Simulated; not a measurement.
The numbers below are computed, except where a source is named.
Removal energies from the hassium ion Hs16+, [Hg] 5f(5/2: 6, 7/2: 4) 6p(1/2: 2, 3/2: 0), by Delta-SCF beside the eigenvalue of the level emptied. Level of theory: Dirac Kohn-Sham, BLYP, spin-unpolarised, spherical densities, finite nucleus; Fermi nuclear charge, rms radius of each element as measured or else 0.836 A^(1/3) + 0.57 fm (a radial shooting solver on a logarithmic mesh with Libxc functionals). Sub-shells are occupied by j as written (lower j first in brackets).

| removed from | final configuration | Delta-SCF (eV) | -eigenvalue (eV) |
|---|---|---|---|
| 5f7/2 | [Hg] 5f(5/2: 6, 7/2: 3) 6p(1/2: 2, 3/2: 0) | 348.98 | 334.47 |
| 5f5/2 | [Hg] 5f(5/2: 5, 7/2: 4) 6p(1/2: 2, 3/2: 0) | 354.64 | 339.95 |
| 6p1/2 | [Hg] 5f(5/2: 6, 7/2: 4) 6p(1/2: 1, 3/2: 0) | 356.60 | 345.22 |
| 6s1/2 | [Xe] 4f14 5d10 5f(5/2: 6, 7/2: 4) 6s1 6p(1/2: 2, 3/2: 0) | 394.52 | 382.67 |

Time and hardware: 5 timed runs behind this took 0.28 s of wall time each, on one thread (processor not recorded).
